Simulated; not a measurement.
Question: Neutral rutherfordium, 104 electrons, occupied as [Rn] 5f14 6d2 7s2. Method: scalar-relativistic Kohn-Sham, r2SCAN, spin-polarised, spherical densities, finite nucleus; open shells are filled with parallel spins first (spin-orbit coupling, left out, can overturn this in heavy ions); meta-GGA in the generalised Kohn-Sham scheme; Fermi nuclear charge, rms radius 5.95 fm (estimated from 0.836 A^(1/3) + 0.57 fm); computed with a radial shooting solver on a logarithmic mesh with Libxc functionals. Some entries of the table are withheld. Estimate them.

| orbital | occ. | eigenvalue (eV) | <1/r> (bohr^-1) |
|---|---|---|---|
| 1s down | 1 | -157808.5 | 156.3 |
| 1s up | 1 | -157808.5 | 156.3 |
| 2s up | 1 | -31052.07 | 36.95 |
| 2s down | 1 | -31052.03 | 36.95 |
| 2p up | 3 | -24464.09 | 28.36 |
| 2p down | 3 | -24464.06 | 28.36 |
| 3s down | 1 | -8154.942 | 13.41 |
| 3s up | 1 | -8154.936 | 13.41 |
| 3p down | 3 | -6370.165 | 11.05 |
| 3p up | 3 | -6370.159 | 11.06 |
| 3d up | 5 | -5106.758 | 10.07 |
| 3d down | 5 | -5106.746 | 10.07 |
| 4s up | 1 | -2231.600 | 5.873 |
| 4s down | 1 | -2231.582 | 5.873 |
| 4p up | 3 | -1650.575 | 4.971 |
| 4p down | 3 | -1650.562 | 4.971 |
| 4d up | 5 | -1166.659 | 4.470 |
| 4d down | 5 | -1166.640 | 4.470 |
| 4f up | 7 | -690.8903 | 4.122 |
| 4f down | 7 | -690.8742 | 4.122 |
| 5s up | 1 | -529.3720 | 2.726 |
| 5s down | 1 | -529.3153 | 2.726 |
| 5p up | 3 | -342.0940 | 2.294 |
| 5p down | 3 | -342.0592 | 2.294 |
| 5d up | 5 | -172.7088 | 1.939 |
| 5d down | 5 | -172.6919 | 1.939 |
| 6s up | 1 | -78.7048 | 1.167 |
| 6s down | 1 | -78.4128 | 1.172 |
| 6p up | 3 | -34.6719 | 0.8838 |
| 6p down | 3 | -33.8235 | 0.8933 |
| 5f up | 7 | -17.8421 | 1.406 |
| 5f down | 7 | -17.6635 | 1.412 |
| 7s up | 1 | -6.4001 | 0.3873 |
| 7s down | 1 | -5.3058 | 0.3671 |
| 6d up | 2 | (1) | 0.4784 |
| 6d down | 0 | (2) | 0.4685 |

Answer: 
(1) 6d up eigenvalue (eV): -2.5404
(2) 6d down eigenvalue (eV): -1.1738

Run time: the run behind this needed 0.32 s on one thread (processor not recorded).
